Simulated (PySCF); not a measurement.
## 17O chemical shifts

[PySCF: coordinates at the GFN2-xTB level; NMR shieldings at PBE0/pcSseg-1/GIAO; no solvent model; no relativistic terms; single conformer; equivalent nuclei averaged]

Shieldings were converted by a linear fit to measured shifts: 17O: δ = 266.70 − 0.911σ (rms 10.7 ppm, 155 shifts, 12.2 ppm with the 3 outliers that the fit left out vs liquid water, solution or neat liquid). A few per cent of atoms miss by over 2 rms, more outside the fitted compound classes.

**Question.** Give the 17O shifts of `CCOCC(=O)[Si@H](N)[SiH3]`, `C[SiH2]NC(=O)[C@@H](C)O[SiH3]`, `C=C1CC[SiH2]O[SiH2][SiH2]1`, `C=C1C[SiH2]O[Si@H](C)[SiH2]1`.

**Answer.** 
```json
{"compound": "[CH3:1][CH2:2][O:3][CH2:4][C:5](=[O:6])[Si@H:7]([NH2:8])[SiH3:9]", "environment": "O6: carbonyl oxygen", "δ (ppm)": "717.3"}
{"compound": "[CH3:1][CH2:2][O:3][CH2:4][C:5](=[O:6])[Si@H:7]([NH2:8])[SiH3:9]", "environment": "O3: ether oxygen", "δ (ppm)": "-4.3"}
{"compound": "[CH3:1][SiH2:2][NH:3][C:4](=[O:5])[C@@H:6]([CH3:7])[O:8][SiH3:9]", "environment": "O5: amide-type carbonyl oxygen", "δ (ppm)": "326.2"}
{"compound": "[CH3:1][SiH2:2][NH:3][C:4](=[O:5])[C@@H:6]([CH3:7])[O:8][SiH3:9]", "environment": "O8: oxygen bonded to C, Si", "δ (ppm)": "-15.1"}
{"compound": "C=C1CC[SiH2]O[SiH2][SiH2]1", "environment": "oxygen bonded to 2 Si, in a 7-membered ring", "δ (ppm)": "-27.9"}
{"compound": "C=C1C[SiH2]O[Si@H](C)[SiH2]1", "environment": "oxygen bonded to 2 Si, in a 6-membered ring", "δ (ppm)": "-11.6"}
```

In solution the two oxygens of a carboxylic acid give one averaged line by proton exchange, and hydrogen bonding shields acid and N–H amide carbonyl oxygens by tens of ppm; neither is in these numbers.

Time and hardware: 4 timed runs behind this (PBE0/pcSseg-1 NMR shielding; inputs of 20 to 22 atoms) took 51 s to 1.7 min of wall time each, on one thread of Arm Neoverse N1 or Arm Neoverse V1. The hosts were shared, so the times are rough.
